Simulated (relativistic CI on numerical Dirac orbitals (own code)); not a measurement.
# Sensitivity of the levels of Md⁸⁺ to α and to the nuclear radius

These numbers are calculated, not measured: Dirac-Coulomb-Breit CI, separate exchange-only KLI orbitals for each configuration, derivatives by finite differences, unscaled Slater integrals, QED left out (own radial code, finite nucleus).

CI space (outside the closed core [Rn]): 5f7.

With x = (α/α₀)² − 1 an excitation energy changes as ω = ω₀ + qx; K = 2q/ω₀ is the relative enhancement. Terms are leading LS components, so labels can repeat. The field-shift factor is F = δν/δ⟨r²⟩ for the transition from the lowest level.

Lowest level 5f7 8S°_7/2.

```csv
Level,ω₀ (cm⁻¹),q (cm⁻¹),F (GHz/fm²)
5f7 4D°_7/2,26764.8,-19450,-1.68
5f7 6P°_5/2,35189.4,-6355,3.38
5f7 6I°_7/2,36917.3,-4155,4.28
5f7 6I°_9/2,38574.2,-9150,3.05
5f7 6P°_3/2,40072.5,-525.9,5.8
5f7 6I°_17/2,41901.7,-4639,4.83
5f7 6I°_11/2,43387.8,-2064,5.81
5f7 6I°_13/2,45263.3,-163.9,6.63
5f7 6I°_15/2,46184.8,2799,7.61
5f7 6D°_9/2,46356.5,-151.9,6.76
5f7 6D°_7/2,50048.8,-3199,6.44
5f7 4G°_5/2,53433.3,-5494,6.31
5f7 6I°_7/2,54499.8,4246,9.29
```

At this charge configurations can still be misplaced by up to about 7 % of their energy. Terms inside the open d or f shell come out 10 to 20 % too wide with unscaled integrals. Levels and lines within the n = 5 or 6 shells can be off by up to 10 % or somewhat more, and those that change n by about 2 %, since core polarisation is missing.

(1) Which transition from the lowest level has the largest |K|?

Answers

(1) 5f7 4D°_7/2 at 26764.8 cm⁻¹, K = -1.45.
